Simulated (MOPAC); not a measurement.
Input file for MOPAC: PM6 on AlH5O2 (SMILES O.[OH][AlH2]), a point of a bond scan (R = 2.376 Å).

```
PM6 1SCF PRECISE CHARGE=0 THREADS=1
AlH5O2

Al     0.63692755 1    -0.33807425 1    -0.21650134 1
H      1.45390007 1    -2.25229562 1     0.92933867 1
H      1.63708861 1     0.67314437 1    -0.92459902 1
O     -0.97879255 1    -0.43238693 1    -0.86834801 1
H     -1.40640006 1    -1.25386387 1    -1.10928588 1
O     -0.12701361 1     0.91550239 1     1.16270811 1
H     -1.04335860 1     0.90073738 1     0.82909523 1
H      0.19748522 1     1.82424557 1     1.11703438 1
```

The log:

```
*******************************************************************************
 **                                                                           **
 **                              MOPAC v23.2.5                                **
 **                                                                           **
 *******************************************************************************
 ** MOPAC's Digital Object Identifier: https://doi.org/10.5281/zenodo.6511958 **
 **                                                                           **
 ** Please cite the open-source release paper for use of this MOPAC version:  **
 ** J. E. Moussa and J. J. P. Stewart (2026)                                  **
 ** MOPAC: An open-source semiempirical molecular orbital program             **
 ** J. Open Source Softw., 11(119), 8025, https://doi.org/10.21105/joss.08025 **
 *******************************************************************************

                              PM6 CALCULATION RESULTS

 *******************************************************************************
 *  PM6        - The PM6 Hamiltonian to be used
 *
 *
 *
 *                 CHARGE ON SYSTEM = 0
 *
 *
 *
 *  PRECISE    - TIGHTER CRITERIA TO BE USED
 *  1SCF       - DO 1 SCF AND THEN STOP
 *  THREADS=1  - MULTI-THREADING NOT USED
 *  T=         - A TIME OF 172800.0 SECONDS REQUESTED
 *  DUMP=N     - RESTART FILE WRITTEN EVERY 7200.0 SECONDS REQUESTED
 *******************************************************************************
PM6 1SCF PRECISE CHARGE=0 THREADS=1
 AlH5O2

   ATOM   CHEMICAL          X               Y               Z
  NUMBER   SYMBOL      (ANGSTROMS)     (ANGSTROMS)     (ANGSTROMS)

     1      Al          0.63692755  *  -0.33807425  *  -0.21650134  *
     2       H          1.45390007  *  -2.25229562  *   0.92933867  *
     3       H          1.63708861  *   0.67314437  *  -0.92459902  *
     4       O         -0.97879255  *  -0.43238693  *  -0.86834801  *
     5       H         -1.40640006  *  -1.25386387  *  -1.10928588  *
     6       O         -0.12701361  *   0.91550239  *   1.16270811  *
     7       H         -1.04335860  *   0.90073738  *   0.82909523  *
     8       H          0.19748522  *   1.82424557  *   1.11703438  *



          CARTESIAN COORDINATES

    NO.       ATOM           X           Y           Z

     1        Al          0.6369     -0.3381     -0.2165
     2         H          1.4539     -2.2523      0.9293
     3         H          1.6371      0.6731     -0.9246
     4         O         -0.9788     -0.4324     -0.8683
     5         H         -1.4064     -1.2539     -1.1093
     6         O         -0.1270      0.9155      1.1627
     7         H         -1.0434      0.9007      0.8291
     8         H          0.1975      1.8242      1.1170

 General Reference for PM6:
 "Optimization of Parameters for Semiempirical Methods V: Modification of NDDO Approximations
 and Application to 70 Elements", J. J. P. Stewart, J. Mol. Mod., 13, 1173-1213 (2007)
 URL: https://link.springer.com/article/10.1007/s00894-007-0233-4

           Empirical Formula: H5 O2 Al  =     8 atoms



      MOLECULAR POINT GROUP   :   C1


      RHF CALCULATION, NO. OF DOUBLY OCCUPIED LEVELS = 10


 -------------------------------------------------------------------------------
 PM6 1SCF PRECISE CHARGE=0 THREADS=1
 AlH5O2



     1SCF WAS SPECIFIED, SO BFGS WAS NOT USED
     SCF FIELD WAS ACHIEVED


                              PM6 CALCULATION
                                                       MOPAC v23.2.5 Linux




          FINAL HEAT OF FORMATION =         -4.00395 KCAL/MOL =     -16.75253 KJ/MOL


          COSMO AREA              =        104.00 SQUARE ANGSTROMS
          COSMO VOLUME            =         88.33 CUBIC ANGSTROMS

          IONIZATION POTENTIAL    =          7.366538 EV
          HOMO LUMO ENERGIES (EV) =         -7.367  0.836
          NO. OF FILLED LEVELS    =         10
          MOLECULAR WEIGHT        =         64.0198         POINT GROUP:  C1

          MOLECULAR DIMENSIONS (Angstroms)

            Atom       Atom       Distance
            H     8    H     2     4.26989
            H     5    H     3     3.47899
            H     3    O     6     2.11688


          SCF CALCULATIONS        =          1





   ATOM   CHEMICAL          X               Y               Z
  NUMBER   SYMBOL      (ANGSTROMS)     (ANGSTROMS)     (ANGSTROMS)

     1      Al          0.63692755  *  -0.33807425  *  -0.21650134  *
     2       H          1.45390007  *  -2.25229562  *   0.92933867  *
     3       H          1.63708861  *   0.67314437  *  -0.92459902  *
     4       O         -0.97879255  *  -0.43238693  *  -0.86834801  *
     5       H         -1.40640006  *  -1.25386387  *  -1.10928588  *
     6       O         -0.12701361  *   0.91550239  *   1.16270811  *
     7       H         -1.04335860  *   0.90073738  *   0.82909523  *
     8       H          0.19748522  *   1.82424557  *   1.11703438  *

                             CARTESIAN COORDINATES

   1   Al        0.636927550    -0.338074250    -0.216501340
   2    H        1.453900070    -2.252295620     0.929338670
   3    H        1.637088610     0.673144370    -0.924599020
   4    O       -0.978792550    -0.432386930    -0.868348010
   5    H       -1.406400060    -1.253863870    -1.109285880
   6    O       -0.127013610     0.915502390     1.162708110
   7    H       -1.043358600     0.900737380     0.829095230
   8    H        0.197485220     1.824245570     1.117034380


           Empirical Formula: H5 O2 Al  =     8 atoms



      MOLECULAR POINT GROUP   :   C1


                  EIGENVALUES
 -31.94302 -27.69831 -20.43749 -17.29377 -16.28921 -14.24565 -13.24863 -12.17951
 -11.24259  -7.36654   0.83607   1.87001   3.53360   4.04332   4.88004   5.74645
   6.87255 107.61783 107.91090 108.10167 108.68458 108.89286


              NET ATOMIC CHARGES AND DIPOLE CONTRIBUTIONS

  ATOM NO.   TYPE          CHARGE      No. of ELECS.   s-Pop       p-Pop       d-Pop
    1         Al           0.419338        2.5807     1.06986     1.46639     0.04441
    2          H          -0.138343        1.1383     1.13834
    3          H          -0.091917        1.0919     1.09192
    4          O          -0.740053        6.7401     1.78067     4.95938
    5          H           0.337519        0.6625     0.66248
    6          O          -0.470362        6.4704     1.73372     4.73664
    7          H           0.352651        0.6473     0.64735
    8          H           0.331167        0.6688     0.66883
 DIPOLE           X         Y         Z       TOTAL
 POINT-CHG.    -0.373     2.382     1.197     2.692
 HYBRID        -0.765     0.104    -0.193     0.796
 SUM           -1.138     2.486     1.004     2.913


          ATOMIC ORBITAL ELECTRON POPULATIONS

     Atom    s        px        py        pz      x^2-y^2     xz        z^2       yz        xy
    1 Al   1.06986   0.52390   0.55442   0.38807   0.00945   0.01115   0.00487   0.00803   0.01091
    2  H   1.13834
    3  H   1.09192
    4  O   1.78067   1.57306   1.52516   1.86116
    5  H   0.66248
    6  O   1.73372   1.46428   1.46536   1.80700
    7  H   0.64735
    8  H   0.66883

 **********************
 *                    *
 * JOB ENDED NORMALLY *
 *                    *
 **********************




 == MOPAC DONE ==
```

The run finished.

Cost: around 0.020 core-seconds (rough).
